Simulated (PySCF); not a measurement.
Symmetry of computed structures. Computed with PBE0/pcSseg-1 in PySCF (dipole) on a GFN2-xTB geometry, gas phase. The symmetry is that of the one conformer found, every atom within 0.08 Å of its image; none is proved a minimum here.

Problem. `[CH:1]#[C:2][P:3]([CH2:4][PH2:5])[CH2:6][C:7]([F:8])([F:9])[F:10]` with C2–P3–C4–P5 -75°, P3–C4–P5–H 48° and -44°, C2–P3–C6–C7 179°: symmetry, top, dipole?

Solution. C1; asymmetric top; symmetry number 1; this conformer is chiral (no improper operation); dipole 2.55 D.

Problem. Point group, rotor type and polarity of `[NH2:1][CH2:2][CH:3]([CH2:4][NH2:5])[NH:6][SiH2:7][OH:8]` with H–N1–C2–C3 167° and 47°, N1–C2–C3–C4 178°, C2–C3–C4–N5 175°, C3–C4–N5–H 173° and -67°, C2–C3–N6–Si7 39°?

Solution. C1; asymmetric top; symmetry number 1; this conformer is chiral (no improper operation); dipole 5.64 D; A, B, C = 2224, 1238, 887.2 MHz.

Problem. `[CH2:1]=[C:2]1[C:3]([CH3:4])=[CH:5][c:6]2[cH:7][cH:8][c:9]([F:10])[cH:11][c:12]21` with H–C4–C3–C2 60° (nearest H): symmetry, top, dipole?

Solution. Cs; asymmetric top; symmetry number 1; 2 operations, which sort the 21 atoms into 20 sets; dipole 2.39 D, in the ab plane, which is the mirror; A, B, C = 2228, 636.6, 496.6 MHz; heavy atoms equivalent by symmetry: none.

Cost: 3 timed runs behind this (PBE0/pcSseg-1 NMR shielding; inputs of 17 to 21 atoms) took 35 to 69 s of wall time each, on one thread of Arm Neoverse V1 or Arm Neoverse V2 (where recorded). Some hosts were shared with other jobs.
